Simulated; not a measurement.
The same group exchange along the group B, Al, Ga, In.

Calculated with an electronic-structure code (gas phase, PBE0-D4/def2-TZVP geometries, no zero-point term in ΔE). CCSD(T)/CBS adds triple-zeta CCSD(T) − MP2 to the extrapolated MP2 energy (def2 sets, frozen cores). This one scheme is used for every species. DFT in def2-TZVPP. Elements past krypton have def2 core potentials. For Ga, In outer-core shells are correlated without core-valence functions, which leaves a few kJ/mol of doubt a bond. Scalar relativity is left out up to krypton. One conformer a species, not always the lowest.

```tsv
reaction	CCSD/CBS(def2) (kcal/mol)	MP2/CBS(def2) (kcal/mol)	B2PLYP (kcal/mol)	ωB97X-V (kcal/mol)
`C=CB(Cl)Cl` + `CCCl` → `C=CC(C)Cl` + `ClBCl`	11.6	11.5	12.1	11.6
`C=[CH][Al]([Cl])[Cl]` + `CCCl` → `C=CC(C)Cl` + `[Cl][AlH][Cl]`	8.9	8.3	9.3	8.5
`C=[CH][Ga]([Cl])[Cl]` + `CCCl` → `C=CC(C)Cl` + `[Cl][GaH][Cl]`	7.6	7.5	7.2	6.3
`C=[CH][In]([Cl])[Cl]` + `CCCl` → `C=CC(C)Cl` + `[Cl][InH][Cl]`	4.1	4.7	4.2	2.8
```

**Question.** Give the CCSD(T)/CBS values in the same order. (Estimate.)

**Answer.** The calculation gave: 11.5, 8.7, 7.5, 4.2 kcal/mol.

Largest T1 diagnostic: 0.013, for `[Cl][InH][Cl]`.

Wall times of runs on species here (4 to 12 atoms): PBE0-D4/def2-TZVPP single point (10 runs), 0.9 to 6.5 s each; PBE0-D4/def2-TZVP vibrational analysis (9 runs), 11 s to 4.3 min each. They ran on 2 to 4 threads of various AMD EPYC and Arm Neoverse processors (where recorded). Some hosts were shared, and the program was a development build.
